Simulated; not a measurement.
`[GaH2][N]1BC1`. Total charge 0; spin multiplicity 1. Geometry: relaxed with PBE0-D4/def2-TZVP.

```xyz
9

Ga   -0.835   -1.211    1.093
N    -0.174    0.028   -0.091
B    -0.262    0.914   -1.126
C     1.102    0.719   -0.445
H    -2.354   -1.538    0.951
H     0.175   -1.812    2.119
H    -1.016    1.382   -1.910
H     1.880    0.094   -0.882
H     1.484    1.425    0.291
```

Task: What is the dipole moment at ωB97M-V/def2-TZVPP? (Best estimate.)

Result: Computed: 0.82 D, with components (-0.12, -0.56, 0.59) D in this frame, pointing from negative to positive charge.

Task: And with PBE, r2SCAN, B3LYP? (Estimate.)

Result: the program gave: PBE 0.74 D, r2SCAN 0.68 D, B3LYP 0.70 D.

Task: Give the Mulliken charges with ωB97M-V, B3LYP, PBE in def2-TZVPP. (Best estimate.)

Result: The calculation gave: 
```json
{"atom": "Ga1", "ωB97M-V": "0.22", "B3LYP": "0.24", "PBE": "0.17"}
{"atom": "N2", "ωB97M-V": "-0.21", "B3LYP": "-0.15", "PBE": "-0.07"}
{"atom": "B3", "ωB97M-V": "-0.07", "B3LYP": "-0.05", "PBE": "-0.07"}
{"atom": "C4", "ωB97M-V": "-0.22", "B3LYP": "-0.18", "PBE": "-0.16"}
{"atom": "H5", "ωB97M-V": "-0.02", "B3LYP": "-0.05", "PBE": "-0.03"}
{"atom": "H6", "ωB97M-V": "-0.01", "B3LYP": "-0.04", "PBE": "-0.03"}
{"atom": "H7", "ωB97M-V": "0.11", "B3LYP": "0.05", "PBE": "0.03"}
{"atom": "H8", "ωB97M-V": "0.10", "B3LYP": "0.09", "PBE": "0.08"}
{"atom": "H9", "ωB97M-V": "0.10", "B3LYP": "0.09", "PBE": "0.08"}
```

B3LYP here is the variant with VWN-RPA as its local correlation; programs differ in this.

Wall-clock times of runs on this molecule (9 atoms): PBE0-D4/def2-TZVPP single point, 4.2 s; B97M-V/def2-TZVPP single point, 14 s; wB97M-V/def2-TZVPP single point, 18 s; PBE0-D4/def2-TZVP relaxation, 68 s; PBE0-D4/def2-TZVP vibrational analysis, 3.1 min. They ran on 2 threads of Arm Neoverse V1. The hosts were shared, and the program was a development build.
